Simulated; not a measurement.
Series YX3: PBE-D4/def2-TZVP single points on relaxed structures, gas phase. Core potentials for Y, no spin–orbit coupling. A dash marks a value that wasn't run or was left out as unsound. The structures are stationary points that may keep the symmetry of their start. Remarks come from the PBE and PBE0 runs and from stability tests at other levels; not every state was tested. HOMO above LUMO (over both spins in singlets and doublets, within one spin in higher multiplets; at PBE or PBE0), or a gap under 0.15 eV within one spin, warns that the state may not be the lowest or that an electron is smeared out.

```
     species  atoms    state            geometry  HOMO (eV)  LUMO (eV)  gap (eV)  vertical IE (eV)  vertical triplet (eV)  point group (within 0.1 Å)                                                                                                                                                                     remarks
        YBr3      4  singlet  r2SCAN-D4/def2-SVP      -7.26      -3.73      3.53              9.71                   3.77                         D3h                                                                                                                      gap within one spin near zero at PBE or PBE0 (triplet)
        YCl3      4  singlet     PBE-D4/def2-SVP      -7.74      -3.69      4.05             10.40                   4.32                         D3h                                                                                                                      gap within one spin near zero at PBE or PBE0 (triplet)
YMe3 (C3H9Y)     13  singlet     PBE-D4/def2-SVP      -5.15      -2.38      2.76                 –                      –                          C3  gap within one spin near zero at PBE or PBE0 (+1 doublet), HOMO above LUMO (+1 doublet), gap within one spin near zero at PBE or PBE0 (triplet), HOMO above LUMO (triplet)
```

The gap (eV) runs from 2.76 (YMe3) to 4.05 (YCl3).

Cost: 13 of the runs behind this (inputs of 4 to 13 atoms) needed 1.6 to 17 s of wall time each (median 4.8 s), on 4 threads of Arm Neoverse V1 or Arm Neoverse V2. Among them: PBE-D4/def2-TZVP single point (7 runs, 4 to 13 atoms), 1.6 to 7 s each; PBE-D4/def2-SVP relaxation (2 runs, 4 to 13 atoms), 8 to 13 s each; r2SCAN-D4/def2-SVP relaxation (4 atoms), 17 s. Launch command: `dft run in.yaml --threads 4 --pin off --events-out ev --progress --plain --max-ram 3916MiB`. This isn't a like-for-like benchmark. The hosts were shared, so the times are rough. The program was a development build.
